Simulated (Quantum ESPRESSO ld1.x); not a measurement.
Values are calculated unless marked as measured or tabulated.
Species: S+. Configuration: [Ne] 3s2 3p3 (the NIST ground configuration).

Code: ld1.x of Quantum ESPRESSO 7.5. Model: non-relativistic Kohn-Sham, PW91, spin-unpolarised, spherical densities, point nucleus.

Energy parts (hartree):
part                    energy
total                 -397.641
kinetic                397.133
electron-nucleus      -940.015
Hartree                170.466
exchange-correlation   -25.225

Orbitals (lengths in bohr, moments of r in powers of bohr; <r^-3> diverges for s and p1/2; r(90%) holds 90 % of the orbital's charge):
| orbital | occ. | eigenvalue (hartree) | <r^2> | r(90%) | <r^-3> |
|---|---|---|---|---|---|
| 1s | 2 | -88.5846 | 0.01273 | 0.174 | - |
| 2s | 2 | -8.1678 | 0.2753 | 0.754 | - |
| 2p | 6 | -6.1911 | 0.2451 | 0.737 | 80.55 |
| 3s | 2 | -1.0129 | 3.108 | 2.47 | - |
| 3p | 3 | -0.6198 | 4.234 | 2.93 | 6.400 |

The highest occupied level is 3p at -16.864 eV. The density falls to 0.001 e/bohr^3 at r = 3.71 bohr. For comparison, the ionisation energy in NIST's Atomic Spectra Database is 23.338 eV (measured). In exact Kohn-Sham theory the highest level is minus the ionisation energy, but local and semilocal functionals leave it too shallow, through self-interaction and a potential that decays too fast; potentials with the right tail come closer. Summed over all electrons, <r^2> = 20.97 bohr^2, which gives a Langevin (diamagnetic) susceptibility term of -16.6 x 10^-6 cm^3/mol. Virial ratio -V/T = 2.00128.

Beside tabulated values, note that spin-unpolarised runs miss the spin-polarisation part of the exchange energy of open shells.

Cost: the run behind this took 1.1 s on one thread (processor not recorded).
